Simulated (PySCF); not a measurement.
A mixed set of molecules. Computed with TDDFT CAM-B3LYP/def2-SVPD, vertical, gas phase, core orbitals frozen in the response (PySCF). Geometries: PBE0-D3(BJ)/def2-SVP; one conformer of each isolated species. Triplets are in the Tamm–Dancoff approximation. Relativistic effects are left out although some hold elements past zinc. Ions are computed without counter-ions or solvent.

Problem. Rank by computed lowest singlet excitation energy, lowest first.
A. `N[BH2-][NH3+]`
B. `CC1=CC(C)=[NH]->[Cu]([O]1)<-[S](C)C`
C. `c1cc[o+]cc1`
D. `[Si@H](CC)(C)N=C`
E. `CN([SiH3])C1CC1`
F. `C1C(F)=CC[SiH2]1`
G. `CCC/C=N/[SiH3]`
H. `BrC1=CSC=C1`

Solution. B (3.84 eV), D (4.09 eV), G (4.38 eV), C (5.31 eV), H (5.50 eV), A (5.67 eV), E (6.08 eV), F (6.47 eV).

```json
{"SMILES": "CC1=CC(C)=[NH]->[Cu]([O]1)<-[S](C)C", "S1 (eV)": "3.84", "T1 (eV)": "3.06", "LUMO (eV)": "0.60", "HOMO (eV)": "-6.65", "f (S1)": "0.001", "S1 mainly": "H→L (94%)"}
{"SMILES": "C=N[Si@H](C)CC", "S1 (eV)": "4.09", "T1 (eV)": "3.46", "LUMO (eV)": "0.45", "HOMO (eV)": "-8.33", "f (S1)": "0.000", "S1 mainly": "H→L (98%)"}
{"SMILES": "CCC/C=N/[SiH3]", "S1 (eV)": "4.38", "T1 (eV)": "3.80", "LUMO (eV)": "0.49", "HOMO (eV)": "-8.43", "f (S1)": "0.000", "S1 mainly": "H→L (95%)"}
{"SMILES": "c1cc[o+]cc1", "S1 (eV)": "5.31", "T1 (eV)": "3.57", "LUMO (eV)": "-6.96", "HOMO (eV)": "-15.29", "f (S1)": "0.144", "S1 mainly": "H→L (94%)"}
{"SMILES": "Brc1ccsc1", "S1 (eV)": "5.50", "T1 (eV)": "3.71", "LUMO (eV)": "0.23", "HOMO (eV)": "-8.18", "f (S1)": "0.000", "S1 mainly": "H→L+1 (84%)"}
{"SMILES": "N[BH2-][NH3+]", "S1 (eV)": "5.67", "T1 (eV)": "5.32", "LUMO (eV)": "0.70", "HOMO (eV)": "-7.70", "f (S1)": "0.075", "S1 mainly": "H→L (88%)"}
{"SMILES": "CN([SiH3])C1CC1", "S1 (eV)": "6.08", "T1 (eV)": "5.88", "LUMO (eV)": "1.31", "HOMO (eV)": "-7.81", "f (S1)": "0.016", "S1 mainly": "H→L (63%)"}
{"SMILES": "FC1=CC[SiH2]C1", "S1 (eV)": "6.47", "T1 (eV)": "–", "LUMO (eV)": "1.12", "HOMO (eV)": "-8.34", "f (S1)": "0.003", "S1 mainly": "H→L (89%)"}
```

H and L stand for HOMO and LUMO; a dash means that no computed state gives the value.

- `CC1=CC(C)=[NH]->[Cu]([O]1)<-[S](C)C`: for S1 the Löwdin share of copper is 56% in HOMO and at most 12% in LUMO.
- `C=N[Si@H](C)CC`: Löwdin shares by element: HOMO nitrogen 58%, carbon 16% or more, silicon 9%, hydrogen 6% or more; LUMO carbon 40% or more, nitrogen 34%, hydrogen 15% or more.
- `CCC/C=N/[SiH3]`: Löwdin shares by element: HOMO nitrogen 57%, carbon 20% or more, silicon 9%; LUMO carbon 41% or more, nitrogen 30%, silicon 6% (atoms not listed hold the other 23%).
- `c1cc[o+]cc1`: Löwdin shares by element: HOMO carbon 82% or more (atoms not listed hold the other 18%); LUMO carbon 59% or more, oxygen 18% (atoms not listed hold the other 24%).
- `Brc1ccsc1`: Löwdin shares by element: HOMO carbon 39% or more, bromine 28%, sulfur 15% (atoms not listed hold the other 18%); LUMO carbon 55% or more, sulfur 22% (atoms not listed hold the other 22%).
- `N[BH2-][NH3+]`: Löwdin shares by element: HOMO nitrogen 63% or more, hydrogen 12% or more, boron 11%; LUMO hydrogen 31% or more, boron 30%, nitrogen 16% or more (atoms not listed hold the other 23%).
- `CN([SiH3])C1CC1`: Löwdin shares by element: HOMO nitrogen 51%, carbon 16% or more, silicon 8% (atoms not listed hold the other 26%); LUMO silicon 32%, carbon 12% or more, hydrogen 11% or more (atoms not listed hold the other 44%).
- `FC1=CC[SiH2]C1`: Löwdin shares by element: HOMO carbon 70% or more, fluorine 11% (atoms not listed hold the other 19%); LUMO silicon 33%, carbon 27% or more (atoms not listed hold the other 40%).

Time and hardware: 8 timed runs behind this (TDDFT CAM-B3LYP/def2-SVPD; inputs of 9 to 25 atoms) took 17 s to 2.6 min of wall time each (median 60 s), on 1 to 2 threads of AMD EPYC 9R45 (where recorded). Some hosts were shared with other jobs.
